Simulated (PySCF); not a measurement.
PySCF input (BP86/def2-TZVPD):

```python
from pyscf import gto, scf, dft

mol = gto.M(
    atom='''
    C    -0.00000000   -0.00000000   -0.62581252
    N     0.00000000    0.00000000    0.53641073
    ''',
    basis='def2-tzvpd',
    charge=0,
    spin=1,
    symmetry='C2v',
    verbose=4,
)

mf = dft.UKS(mol, xc='bp86').density_fit(auxbasis='def2-universal-jkfit')
mf.grids.level = 3
mf.conv_tol = 1e-9
mf.max_cycle = 100
mf.max_memory = 1500
mf.kernel()
if not mf.converged:
    mf = mf.newton()
    mf.kernel(mf.make_rdm1())
mf.analyze()
```

End of the output:

```
Extra cycle  E= -92.7515273688196  delta_E= 1.36e-10  |g|= 1.8e-05  |ddm|= 1.14e-05
converged SCF energy = -92.7515273688196  <S^2> = 0.75524648  2S+1 = 2.0052396
**** SCF Summaries ****
Total Energy =                         -92.751527368819609
Nuclear Repulsion Energy =              19.123213082030496
One-electron Energy =                 -162.474631501627641
Two-electron Energy =                   50.599891050777536
Two-electron Coulomb Energy =           62.769724506531404
DFT Exchange-Correlation Energy =      -12.169833455753867
HOMO-LUMO gap [eV] =                     1.730243310768738
Wave-function symmetry = A1
alpha occupancy for each irrep:     A1   A2   B1   B2
                                     5    0    1    1
beta  occupancy for each irrep:     A1   A2   B1   B2
                                     4    0    1    1
**** MO energy ****
alpha MO #1 (A1 #1), energy= -14.0682694451132 occ= 1
alpha MO #2 (A1 #2), energy= -10.01284195369 occ= 1
alpha MO #3 (A1 #3), energy= -0.885415023616261 occ= 1
alpha MO #4 (A1 #4), energy= -0.44896663485676 occ= 1
alpha MO #5 (A1 #5), energy= -0.360559735786758 occ= 1
alpha MO #6 (B1 #1), energy= -0.35846324477644 occ= 1
alpha MO #7 (B2 #1), energy= -0.35846324477644 occ= 1
alpha MO #8 (B1 #2), energy= -0.0569444311165992 occ= 0
alpha MO #9 (B2 #2), energy= -0.056944431116599 occ= 0
alpha MO #10 (A1 #6), energy= 0.0278678608831484 occ= 0
alpha MO #11 (A1 #7), energy= 0.072659983329185 occ= 0
alpha MO #12 (B1 #3), energy= 0.155398490317088 occ= 0
alpha MO #13 (B2 #3), energy= 0.155398490317088 occ= 0
alpha MO #14 (A1 #8), energy= 0.157786469249781 occ= 0
alpha MO #15 (A1 #9), energy= 0.18420127806989 occ= 0
alpha MO #16 (A2 #1), energy= 0.184201281298819 occ= 0
alpha MO #17 (B1 #4), energy= 0.22376896592595 occ= 0
alpha MO #18 (B2 #4), energy= 0.223768965925948 occ= 0
alpha MO #19 (A1 #10), energy= 0.282973432831771 occ= 0
alpha MO #20 (A1 #11), energy= 0.313737827681412 occ= 0
alpha MO #21 (A2 #2), energy= 0.381393615601613 occ= 0
alpha MO #22 (A1 #12), energy= 0.381393627757272 occ= 0
alpha MO #23 (A1 #13), energy= 0.383983165914028 occ= 0
alpha MO #24 (B1 #5), energy= 0.387844108614121 occ= 0
alpha MO #25 (B2 #5), energy= 0.387844108614121 occ= 0
alpha MO #26 (A1 #14), energy= 0.539612761588575 occ= 0
alpha MO #27 (B1 #6), energy= 0.63586622208746 occ= 0
alpha MO #28 (B2 #6), energy= 0.635866222087431 occ= 0
alpha MO #29 (A1 #15), energy= 0.66850871153845 occ= 0
alpha MO #30 (A1 #16), energy= 0.763669217388668 occ= 0
alpha MO #31 (A2 #3), energy= 0.763669219421696 occ= 0
alpha MO #32 (A1 #17), energy= 0.769436718939676 occ= 0
alpha MO #33 (B1 #7), energy= 0.874455637325104 occ= 0
alpha MO #34 (B2 #7), energy= 0.874455637325105 occ= 0
alpha MO #35 (A1 #18), energy= 1.13850615883789 occ= 0
alpha MO #36 (A1 #19), energy= 1.29062179918286 occ= 0
alpha MO #37 (A2 #4), energy= 1.29062189041763 occ= 0
alpha MO #38 (A1 #20), energy= 1.36749833369955 occ= 0
alpha MO #39 (B1 #8), energy= 1.40716770004574 occ= 0
alpha MO #40 (B2 #8), energy= 1.40716770004574 occ= 0
alpha MO #41 (B1 #9), energy= 1.47774777102655 occ= 0
alpha MO #42 (B2 #9), energy= 1.47774777102656 occ= 0
alpha MO #43 (A1 #21), energy= 1.4937782289858 occ= 0
alpha MO #44 (A1 #22), energy= 1.8540010457452 occ= 0
alpha MO #45 (B1 #10), energy= 2.27307508110222 occ= 0
alpha MO #46 (B2 #10), energy= 2.27307508110221 occ= 0
alpha MO #47 (A1 #23), energy= 2.28471229686889 occ= 0
alpha MO #48 (B1 #11), energy= 2.53984644536702 occ= 0
alpha MO #49 (B2 #11), energy= 2.53984644536702 occ= 0
alpha MO #50 (A1 #24), energy= 2.6501471714507 occ= 0
alpha MO #51 (A2 #5), energy= 2.65014732931761 occ= 0
alpha MO #52 (B1 #12), energy= 2.8769045415645 occ= 0
alpha MO #53 (B2 #12), energy= 2.87690454156449 occ= 0
alpha MO #54 (A1 #25), energy= 2.88637159549464 occ= 0
alpha MO #55 (A1 #26), energy= 2.94029666242669 occ= 0
alpha MO #56 (A2 #6), energy= 2.94029690625526 occ= 0
alpha MO #57 (B1 #13), energy= 3.2414040036488 occ= 0
alpha MO #58 (B2 #13), energy= 3.24140400364883 occ= 0
alpha MO #59 (A1 #27), energy= 3.41431917009838 occ= 0
alpha MO #60 (B1 #14), energy= 3.82633757702924 occ= 0
alpha MO #61 (B2 #14), energy= 3.82633757702924 occ= 0
alpha MO #62 (A1 #28), energy= 3.84827065163121 occ= 0
alpha MO #63 (A2 #7), energy= 4.33871167829091 occ= 0
alpha MO #64 (A1 #29), energy= 4.33871179486486 occ= 0
alpha MO #65 (A2 #8), energy= 4.55079178036496 occ= 0
alpha MO #66 (A1 #30), energy= 4.55079681011791 occ= 0
alpha MO #67 (B1 #15), energy= 4.69859837387073 occ= 0
alpha MO #68 (B2 #15), energy= 4.69859837387074 occ= 0
alpha MO #69 (A1 #31), energy= 5.23390935243419 occ= 0
alpha MO #70 (B1 #16), energy= 5.28753586879516 occ= 0
alpha MO #71 (B2 #16), energy= 5.28753586879519 occ= 0
alpha MO #72 (A1 #32), energy= 5.5724522596416 occ= 0
alpha MO #73 (A1 #33), energy= 21.7394600418312 occ= 0
alpha MO #74 (A1 #34), energy= 31.7087781957279 occ= 0
beta  MO #1 (A1 #1), energy= -14.0633960283624 occ= 1
beta  MO #2 (A1 #2), energy= -9.99980509196179 occ= 1
beta  MO #3 (A1 #3), energy= -0.868127579595011 occ= 1
beta  MO #4 (A1 #4), energy= -0.402169492714144 occ= 1
beta  MO #5 (B1 #1), energy= -0.349938185831261 occ= 1
beta  MO #6 (B2 #1), energy= -0.349938185831261 occ= 1
beta  MO #7 (A1 #5), energy= -0.286352916433479 occ= 0
beta  MO #8 (B1 #2), energy= -0.0346053126416108 occ= 0
beta  MO #9 (B2 #2), energy= -0.0346053126416111 occ= 0
beta  MO #10 (A1 #6), energy= 0.0368372687580347 occ= 0
beta  MO #11 (A1 #7), energy= 0.0786583663379083 occ= 0
beta  MO #12 (B1 #3), energy= 0.159653332909238 occ= 0
beta  MO #13 (B2 #3), energy= 0.159653332909237 occ= 0
beta  MO #14 (A1 #8), energy= 0.167536942029129 occ= 0
beta  MO #15 (A1 #9), energy= 0.18792198716044 occ= 0
beta  MO #16 (A2 #1), energy= 0.187921987332893 occ= 0
beta  MO #17 (B1 #4), energy= 0.234109050930961 occ= 0
beta  MO #18 (B2 #4), energy= 0.234109050930958 occ= 0
beta  MO #19 (A1 #10), energy= 0.290986760881996 occ= 0
beta  MO #20 (A1 #11), energy= 0.336707440937388 occ= 0
beta  MO #21 (A2 #2), energy= 0.383586465872449 occ= 0
beta  MO #22 (A1 #12), energy= 0.383586477588069 occ= 0
beta  MO #23 (B1 #5), energy= 0.396615360501626 occ= 0
beta  MO #24 (B2 #5), energy= 0.396615360501625 occ= 0
beta  MO #25 (A1 #13), energy= 0.404310868392071 occ= 0
beta  MO #26 (A1 #14), energy= 0.555499592607756 occ= 0
beta  MO #27 (B1 #6), energy= 0.636300818353089 occ= 0
beta  MO #28 (B2 #6), energy= 0.63630081835306 occ= 0
[...]
```
